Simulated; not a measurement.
Neutral radium, configuration [Hg] 6p4 7s2 6d2 (not the ground configuration). Method: Dirac Kohn-Sham, PW91, spin-unpolarised, spherical densities, finite nucleus; open shells fill j = l - 1/2 first; Fermi nuclear charge, rms radius 5.7211 fm; computed with a radial shooting solver on a logarithmic mesh with Libxc functionals. Some entries of the table are withheld. Estimate them.

orbital,occ.,eigenvalue (Ry),<r^2> (bohr^2),<1/r> (bohr^-1)
1s1/2,2,-7637.491,0.0002965,113.4
2s1/2,2,-1402.618,0.004399,28.42
2p1/2,2,-1351.616,0.003055,(1)
2p3/2,4,-1125.556,0.004226,(2)
3s1/2,2,(3),0.02844,(4)
3p1/2,2,-324.7647,0.02565,(5)
3p3/2,4,-273.3099,0.03185,(6)
3d3/2,4,-235.2438,0.02404,8.426
3d5/2,6,-224.5718,0.02570,8.052
4s1/2,2,-85.68686,0.1335,4.439
4p1/2,2,-75.25070,0.1340,4.331
4p3/2,4,-62.14993,0.1628,3.719
4d3/2,4,-45.24437,0.1647,3.533
4d5/2,6,-42.81044,0.1741,3.402
4f5/2,6,-20.68203,0.1748,3.112
4f7/2,8,-20.07686,0.1798,3.063
5s1/2,2,-18.11527,0.5999,1.927
5p1/2,2,-14.22665,0.6624,1.814
5p3/2,4,-11.34932,0.8093,1.590
5d3/2,4,-5.68631,(7),1.355
5d5/2,6,-5.27630,(8),1.307
6s1/2,2,-2.85756,3.051,0.7980
6p1/2,2,-1.79629,3.922,0.6992
6p3/2,2,-1.34779,4.986,0.6110
7s1/2,2,-0.31090,20.83,0.2928
6d3/2,2,(9),13.51,0.3794
6d5/2,0,(10),14.94,0.3608
7p1/2,0,-0.12774,35.73,0.2244
7p3/2,0,-0.08801,47.26,0.1940

Answer. 
(1) 2p1/2 <1/r> (bohr^-1): 28.39
(2) 2p3/2 <1/r> (bohr^-1): 21.65
(3) 3s1/2 eigenvalue (Ry): -348.1603
(4) 3s1/2 <1/r> (bohr^-1): 10.38
(5) 3p1/2 <1/r> (bohr^-1): 10.30
(6) 3p3/2 <1/r> (bohr^-1): 8.524
(7) 5d3/2 <r^2> (bohr^2): 1.086
(8) 5d5/2 <r^2> (bohr^2): 1.155
(9) 6d3/2 eigenvalue (Ry): -0.22140
(10) 6d5/2 eigenvalue (Ry): -0.19331

Timing: the calculation behind this took 0.19 s of wall time on one thread (processor not recorded).
